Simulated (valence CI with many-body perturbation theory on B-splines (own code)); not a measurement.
**E1 transitions of Rf91+**

Method: relativistic CI+MBPT: three valence electrons over a frozen Dirac-Fock core [Ne], a basis of 11 s, 11 p, 10 d, 8 f, 5 g, 2 h functions for each j, with the one-electron correlation potential Σ1, the two-electron term Σ2, the three-electron term Σ3, Breit, model QED; selected CI, second order for the rest, scaled by the run's own slope (own B-spline code, finite nucleus).

No measured spectrum was set against this ion. As an estimate, large intervals hold to a few tenths of a per cent, small ones and those within an open d or f shell to about a per cent.

Lines 1 to 50 of 569 in falling wavelength, among levels below 8726.8 eV, chosen from the strongest by gf and those to the six lowest levels. Wavelengths and rates use the calculated energies. Electric multipoles are in the length gauge, E1 and E2 with the static RPA response of the core. Weak lines are less certain than strong ones. Lines between different terms over intervals too small for the method are left out, as are lines whose strength nearly cancels. The highest levels of a list are the least certain.

Levels are named by their leading jj configuration (3d3/2^4 stands for four electrons in 3d with j = 3/2), which in mixed levels can hold well under half, so a name can repeat and another be missing. Letters in brackets count levels of one name in rising energy.

```
λ vac (nm)                          Upper                          Lower   A (s⁻¹)  S (a.u.) with core polarisation  S without
     8.670             (3s^2 4f7/2) J=7/2             (3s^2 4d5/2) J=5/2  2.44e+10                         6.27e-02   6.27e-02
     6.963             (3s^2 4f7/2) J=7/2         (3s 3p1/2 4p3/2) J=5/2  2.13e+10                         2.84e-02   2.84e-02
     5.079             (3s^2 4f5/2) J=5/2             (3s^2 4d3/2) J=3/2  1.21e+11                         4.71e-02   4.71e-02
     5.004     (3s 3p1/2 3p3/2) J=3/2 [a]             (3s^2 3p3/2) J=3/2  4.01e+09                         9.91e-04   1.00e-03
     4.581     (3s 3p1/2 3d3/2) J=3/2 [a]     (3s 3p1/2 3p3/2) J=3/2 [b]  2.82e+09                         5.36e-04   5.41e-04
     4.471         (3s 3p1/2 3p3/2) J=5/2             (3s^2 3p3/2) J=3/2  3.88e+10                         1.03e-02   1.04e-02
     4.451         (3s 3p1/2 3d5/2) J=7/2             (3s^2 3d5/2) J=5/2  5.48e+10                         1.91e-02   1.93e-02
     4.444         (3s 3p1/2 4d3/2) J=5/2             (3s^2 4d3/2) J=3/2  1.26e+11                         3.29e-02   3.31e-02
     4.393      (3p1/2 3d3/2 3d5/2) J=9/2     (3s 3d3/2 3d5/2) J=7/2 [a]  3.84e+10                         1.61e-02   1.63e-02
     4.363          (3p1/2 3d5/2^2) J=9/2             (3s 3d5/2^2) J=7/2  7.23e+10                         2.96e-02   3.00e-02
     4.244     (3s 3p1/2 3d3/2) J=3/2 [a]         (3s 3p1/2 3p3/2) J=5/2  3.97e+09                         5.99e-04   6.07e-04
     4.149     (3s 3p1/2 3p3/2) J=3/2 [b]             (3s^2 3p3/2) J=3/2  6.22e+10                         8.77e-03   8.87e-03
     4.136             (3s 3p1/2^2) J=1/2             (3s^2 3p1/2) J=1/2  9.96e+10                         6.96e-03   7.04e-03
     4.098         (3s 3p1/2 3d3/2) J=5/2     (3s 3p1/2 3p3/2) J=3/2 [b]  2.89e+10                         5.88e-03   5.95e-03
     4.081             (3s^2 4d5/2) J=5/2             (3s^2 4p3/2) J=3/2  5.96e+11                         1.20e-01   1.20e-01
     4.050          (3p1/2^2 3p3/2) J=3/2     (3s 3p1/2 3p3/2) J=3/2 [b]  8.81e+10                         1.16e-02   1.17e-02
     3.968          (3p1/2 3d5/2^2) J=7/2             (3s 3d5/2^2) J=9/2  9.59e+10                         2.36e-02   2.39e-02
     3.959  (3p1/2 3d3/2 3d5/2) J=7/2 [b]         (3s 3d3/2 3d5/2) J=9/2  8.56e+10                         2.10e-02   2.12e-02
     3.855          (3p1/2 3d5/2^2) J=9/2             (3s 3d5/2^2) J=9/2  6.07e+10                         1.72e-02   1.74e-02
     3.854     (3s 3p1/2 3d3/2) J=3/2 [a]     (3s 3p1/2 3p3/2) J=3/2 [a]  2.18e+10                         2.46e-03   2.49e-03
     3.826         (3s 3p1/2 3d3/2) J=5/2         (3s 3p1/2 3p3/2) J=5/2  1.97e+10                         3.27e-03   3.30e-03
     3.822         (3s 3p1/2 3p3/2) J=1/2             (3s^2 3p3/2) J=3/2  7.35e+10                         4.05e-03   4.10e-03
     3.785          (3p1/2^2 3p3/2) J=3/2         (3s 3p1/2 3p3/2) J=5/2  1.30e+11                         1.39e-02   1.41e-02
     3.782          (3p1/2^2 3d3/2) J=3/2         (3s 3p1/2 3d3/2) J=5/2  1.61e+11                         1.72e-02   1.74e-02
     3.778  (3p1/2 3p3/2 3d3/2) J=5/2 [b]         (3s 3p3/2 3d3/2) J=7/2  1.15e+11                         1.84e-02   1.86e-02
     3.772  (3p1/2 3p3/2 3d5/2) J=7/2 [a]         (3s 3p3/2 3d5/2) J=9/2  1.11e+11                         2.36e-02   2.38e-02
     3.759          (3p1/2^2 3d5/2) J=5/2         (3s 3p1/2 3d5/2) J=7/2  1.47e+11                         2.32e-02   2.34e-02
     3.711      (3p1/2 3p3/2 3d5/2) J=9/2         (3s 3p3/2 3d5/2) J=9/2  7.78e+10                         1.96e-02   1.99e-02
     3.619      (3p1/2 3d3/2 3d5/2) J=9/2      (3p1/2 3p3/2 3d5/2) J=9/2  6.31e+10                         1.48e-02   1.49e-02
     3.556         (3s 3p1/2 3d3/2) J=1/2     (3s 3p1/2 3p3/2) J=3/2 [b]  7.21e+09                         3.20e-04   3.24e-04
     3.472          (3p1/2^2 3p3/2) J=3/2     (3s 3p1/2 3p3/2) J=3/2 [a]  2.01e+10                         1.66e-03   1.68e-03
     3.332     (3s 3p1/2 3d3/2) J=3/2 [b]     (3s 3p1/2 3p3/2) J=3/2 [b]  1.96e+09                         1.43e-04   1.44e-04
     3.315             (3s^2 3d3/2) J=3/2             (3s^2 3p3/2) J=3/2  5.71e+08                         4.11e-05   4.22e-05
     3.150     (3s 3p1/2 3d3/2) J=3/2 [b]         (3s 3p1/2 3p3/2) J=5/2  3.57e+10                         2.20e-03   2.23e-03
     3.102         (3s 3p1/2 3d3/2) J=1/2     (3s 3p1/2 3p3/2) J=3/2 [a]  1.28e+10                         3.76e-04   3.81e-04
     1.872      (3p3/2 3d5/2^2) J=5/2 [a]          (3p3/2^2 3d5/2) J=3/2  4.93e+11                         9.59e-03   9.67e-03
     1.868          (3p1/2 3d5/2^2) J=9/2     (3s 3d3/2 3d5/2) J=7/2 [b]  3.03e+11                         9.76e-03   9.84e-03
     1.822     (3s 3p3/2 3d5/2) J=3/2 [a]             (3s 3p3/2^2) J=3/2  6.35e+11                         7.59e-03   7.65e-03
     1.808             (3s 3d5/2^2) J=5/2     (3s 3p3/2 3d5/2) J=3/2 [b]  4.74e+11                         8.30e-03   8.37e-03
     1.798             (3s 3d5/2^2) J=9/2     (3s 3p3/2 3d5/2) J=7/2 [b]  4.48e+11                         1.29e-02   1.30e-02
     1.793      (3d3/2 3d5/2^2) J=7/2 [a]  (3p3/2 3d3/2 3d5/2) J=5/2 [c]  1.01e+12                         2.30e-02   2.32e-02
     1.788  (3p1/2 3d3/2 3d5/2) J=7/2 [b]             (3s 3d3/2^2) J=5/2  4.50e+11                         1.01e-02   1.02e-02
     1.785          (3p1/2 3d5/2^2) J=9/2     (3s 3d3/2 3d5/2) J=7/2 [a]  6.54e+11                         1.83e-02   1.85e-02
     1.782             (3s 3d5/2^2) J=7/2     (3s 3p3/2 3d5/2) J=5/2 [b]  2.26e+12                         5.05e-02   5.10e-02
     1.774          (3d3/2 3d5/2^2) J=9/2  (3p3/2 3d3/2 3d5/2) J=7/2 [c]  1.99e+12                         5.48e-02   5.53e-02
     1.772      (3d3/2 3d5/2^2) J=7/2 [b]  (3p3/2 3d3/2 3d5/2) J=5/2 [d]  9.92e+11                         2.18e-02   2.20e-02
     1.763         (3p3/2 3d5/2^2) J=11/2          (3p3/2^2 3d5/2) J=9/2  9.89e+11                         3.21e-02   3.24e-02
     1.761         (3d3/2 3d5/2^2) J=11/2  (3p3/2 3d3/2 3d5/2) J=9/2 [b]  2.43e+12                         7.87e-02   7.94e-02
     1.759     (3s 3d3/2 3d5/2) J=3/2 [b]     (3s 3p3/2 3d3/2) J=1/2 [b]  6.71e+11                         7.21e-03   7.27e-03
     1.756     (3s 3d3/2 3d5/2) J=7/2 [b]     (3s 3p3/2 3d3/2) J=5/2 [c]  1.54e+12                         3.30e-02   3.33e-02
```

Time and hardware: the run behind this took 77 s of wall time on one thread of Arm Neoverse V1. The host was shared with other jobs.
